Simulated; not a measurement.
Born–Oppenheimer molecular dynamics of C₃H₁₂BN (17 atoms, charge 0, multiplicity 1). It starts at the highest image of a converged band. Of that band: The profile has 2 maxima (images 3, 5) with wells between them (image 4): this band takes more than one step, which may be the mechanism or a detour left from its start path. Neighbouring images differ by up to 2.4 eV, so the band resolves the path poorly. A vibrational analysis at the climbing image gives one clearly imaginary mode, 1671i cm⁻¹: a first-order saddle point.

Theory: RKS BHLYP/6-31G.

```yaml
ensemble: NVE (velocity Verlet)
time_step: 0.5 fs
steps_asked: 200
starting_velocities_drawn_for: 100 K
seed: 6434
```

Frames 5 fs apart, positions in Å.

Velocities at 5.0 fs (Å/ps):

```
B -0.57 -2.41 2.90
N -1.68 -1.05 -1.57
C 0.05 3.27 -2.25
C 1.37 -0.94 -1.84
H 5.66 2.69 6.35
H -2.08 1.91 9.84
H 5.68 -5.00 4.91
C 0.42 0.83 2.44
H 7.44 3.13 -6.07
H 9.65 -4.39 -2.33
H 2.98 11.27 -1.14
H -16.69 -9.35 3.36
H -5.84 2.48 3.79
H 12.03 0.24 1.52
H 0.47 13.32 -4.38
H -6.27 -5.61 1.76
H -5.43 -7.90 -7.23
```

```xyz
17
Properties=species:S:1:pos:R:3 time_fs=5.0 energy_less_start_eV=0.079 T=59
B -0.795 -0.461 0.716
N -0.035 0.347 -0.434
C -0.199 -0.058 -1.810
C 0.076 1.796 -0.256
H -1.460 -1.361 0.291
H -1.215 0.192 1.601
H 0.604 -0.443 0.453
C 0.724 -1.317 1.471
H -0.103 -1.136 -1.892
H -1.168 0.193 -2.265
H 0.556 0.412 -2.438
H 0.845 2.170 -0.946
H -0.866 2.293 -0.481
H 0.403 2.015 0.755
H -0.036 -1.733 2.132
H 1.190 -2.151 0.953
H 1.444 -0.762 2.072
17
Properties=species:S:1:pos:R:3 time_fs=10.0 energy_less_start_eV=0.014 T=93
B -0.798 -0.468 0.724
N -0.049 0.346 -0.437
C -0.195 -0.046 -1.826
C 0.081 1.788 -0.263
H -1.439 -1.363 0.327
H -1.221 0.203 1.630
H 0.685 -0.518 0.499
C 0.723 -1.314 1.477
H -0.054 -1.119 -1.923
H -1.163 0.197 -2.252
H 0.569 0.448 -2.427
H 0.803 2.165 -0.969
H -0.869 2.307 -0.435
H 0.429 2.020 0.739
H -0.030 -1.690 2.152
H 1.163 -2.165 0.970
H 1.454 -0.784 2.071
17
Properties=species:S:1:pos:R:3 time_fs=15.0 energy_less_start_eV=-0.127 T=166
B -0.798 -0.450 0.706
N -0.073 0.348 -0.431
C -0.189 -0.040 -1.842
C 0.081 1.777 -0.269
H -1.440 -1.417 0.360
H -1.197 0.191 1.603
H 0.718 -0.673 0.653
C 0.735 -1.317 1.484
H -0.013 -1.106 -1.956
H -1.190 0.221 -2.233
H 0.576 0.473 -2.418
H 0.793 2.196 -1.006
H -0.855 2.330 -0.374
H 0.440 2.023 0.728
H -0.027 -1.655 2.181
H 1.162 -2.206 1.023
H 1.490 -0.821 2.105
17
Properties=species:S:1:pos:R:3 time_fs=20.0 energy_less_start_eV=-0.659 T=440
B -0.809 -0.406 0.638
N -0.114 0.351 -0.427
C -0.190 -0.035 -1.847
C 0.080 1.778 -0.270
H -1.378 -1.407 0.408
H -1.163 0.203 1.614
H 0.667 -0.667 0.664
C 0.787 -1.362 1.535
H -0.016 -1.098 -1.986
H -1.155 0.210 -2.260
H 0.562 0.507 -2.423
H 0.757 2.182 -0.993
H -0.856 2.353 -0.354
H 0.481 2.003 0.717
H -0.068 -1.581 2.148
H 1.175 -2.284 1.134
H 1.530 -0.897 2.151
17
Properties=species:S:1:pos:R:3 time_fs=25.0 energy_less_start_eV=-1.339 T=790
B -0.843 -0.334 0.548
N -0.173 0.362 -0.444
C -0.191 -0.032 -1.844
C 0.072 1.788 -0.258
H -1.329 -1.407 0.383
H -1.103 0.213 1.563
H 0.792 -0.792 0.802
C 0.864 -1.428 1.607
H -0.030 -1.095 -1.983
H -1.161 0.197 -2.337
H 0.551 0.519 -2.406
H 0.784 2.151 -1.031
H -0.842 2.358 -0.354
H 0.529 1.969 0.705
H -0.090 -1.532 2.136
H 1.196 -2.404 1.248
H 1.619 -0.959 2.260
17
Properties=species:S:1:pos:R:3 time_fs=30.0 energy_less_start_eV=-1.875 T=1067
B -0.910 -0.267 0.468
N -0.243 0.396 -0.488
C -0.202 -0.031 -1.852
C 0.075 1.802 -0.253
H -1.305 -1.370 0.275
H -1.066 0.267 1.508
H 1.040 -0.871 0.791
C 0.966 -1.519 1.713
H -0.017 -1.097 -1.932
H -1.119 0.179 -2.366
H 0.594 0.501 -2.380
H 0.762 2.102 -1.004
H -0.835 2.411 -0.339
H 0.543 1.947 0.717
H -0.005 -1.511 2.146
H 1.227 -2.516 1.407
H 1.672 -1.117 2.404
17
Properties=species:S:1:pos:R:3 time_fs=35.0 energy_less_start_eV=-2.227 T=1248
B -1.004 -0.227 0.418
N -0.312 0.458 -0.545
C -0.203 -0.032 -1.878
C 0.077 1.818 -0.254
H -1.347 -1.317 0.149
H -1.109 0.327 1.473
H 1.258 -1.056 0.935
C 1.089 -1.610 1.811
H -0.003 -1.098 -1.859
H -1.132 0.179 -2.444
H 0.637 0.436 -2.368
H 0.814 2.151 -1.022
H -0.765 2.493 -0.299
H 0.513 1.915 0.729
H 0.051 -1.500 2.181
H 1.283 -2.675 1.610
H 1.782 -1.307 2.630
17
Properties=species:S:1:pos:R:3 time_fs=40.0 energy_less_start_eV=-2.383 T=1329
B -1.099 -0.195 0.382
N -0.388 0.528 -0.590
C -0.202 -0.035 -1.922
C 0.091 1.850 -0.273
H -1.485 -1.297 0.076
H -1.245 0.317 1.427
H 1.509 -1.162 1.004
C 1.218 -1.720 1.935
H -0.042 -1.102 -1.815
H -1.053 0.141 -2.549
H 0.681 0.384 -2.415
H 0.832 2.208 -0.938
H -0.711 2.607 -0.278
H 0.502 1.855 0.738
H 0.206 -1.490 2.162
H 1.312 -2.781 1.807
H 1.834 -1.489 2.761
17
Properties=species:S:1:pos:R:3 time_fs=45.0 energy_less_start_eV=-2.359 T=1317
B -1.187 -0.164 0.331
N -0.474 0.584 -0.625
C -0.192 -0.034 -1.966
C 0.099 1.899 -0.283
H -1.635 -1.214 0.068
H -1.430 0.282 1.429
H 1.756 -1.343 1.192
C 1.350 -1.833 2.051
H -0.106 -1.104 -1.815
H -1.008 0.111 -2.702
H 0.705 0.339 -2.434
H 0.940 2.236 -0.938
H -0.643 2.676 -0.282
H 0.503 1.802 0.713
H 0.300 -1.470 2.181
H 1.327 -2.927 1.918
H 1.960 -1.558 2.949
17
Properties=species:S:1:pos:R:3 time_fs=50.0 energy_less_start_eV=-2.244 T=1258
B -1.277 -0.116 0.277
N -0.555 0.626 -0.667
C -0.194 -0.029 -2.002
C 0.114 1.944 -0.294
H -1.768 -1.183 0.015
H -1.556 0.260 1.359
H 2.059 -1.537 1.323
C 1.473 -1.945 2.179
H -0.140 -1.099 -1.837
H -0.935 0.130 -2.760
H 0.772 0.325 -2.384
H 0.937 2.146 -0.929
H -0.612 2.769 -0.307
H 0.511 1.817 0.715
H 0.521 -1.491 2.211
H 1.371 -2.996 2.032
H 2.003 -1.675 3.044
17
Properties=species:S:1:pos:R:3 time_fs=55.0 energy_less_start_eV=-2.267 T=1270
B -1.378 -0.067 0.214
N -0.620 0.664 -0.716
C -0.200 -0.012 -2.014
C 0.111 1.961 -0.304
H -1.820 -1.126 -0.100
H -1.608 0.339 1.312
H 2.269 -1.746 1.488
C 1.606 -2.048 2.289
H -0.153 -1.082 -1.860
H -0.911 0.226 -2.822
H 0.795 0.317 -2.267
H 0.963 2.072 -1.014
H -0.532 2.820 -0.361
H 0.487 1.884 0.704
H 0.641 -1.476 2.230
H 1.424 -3.135 2.197
H 2.101 -1.843 3.279
17
Properties=species:S:1:pos:R:3 time_fs=60.0 energy_less_start_eV=-2.277 T=1275
B -1.479 -0.011 0.143
N -0.666 0.700 -0.756
C -0.214 0.025 -2.006
C 0.100 1.947 -0.338
H -1.859 -1.068 -0.229
H -1.635 0.457 1.237
H 2.491 -1.940 1.645
C 1.735 -2.151 2.410
H -0.213 -1.054 -1.886
H -0.822 0.315 -2.842
H 0.821 0.336 -2.193
H 0.916 2.041 -1.002
H -0.490 2.871 -0.457
H 0.456 1.910 0.696
H 0.891 -1.550 2.248
H 1.463 -3.187 2.376
H 2.127 -2.032 3.376
```

Of the whole run (100 fs, mean temperature of the second half 1319 K): The conserved energy stayed within 0.08 meV per atom of its start (net change -0.051 meV per atom), so the integration is sound. The system heated up, since it started high on the potential surface and ran downhill. A run of 0.1 ps of so small a system gives no equilibrium averages. The orbitals stay closed-shell, which can raise the energy where a bond breaks towards radicals; this wasn't checked here. Limits of this set-up: no polarisation functions.

Run time: 10 min on 1 thread of Intel(R) Xeon(R) 6975P-C (Granite Rapids), on a shared host, peak memory 0.19 GiB.
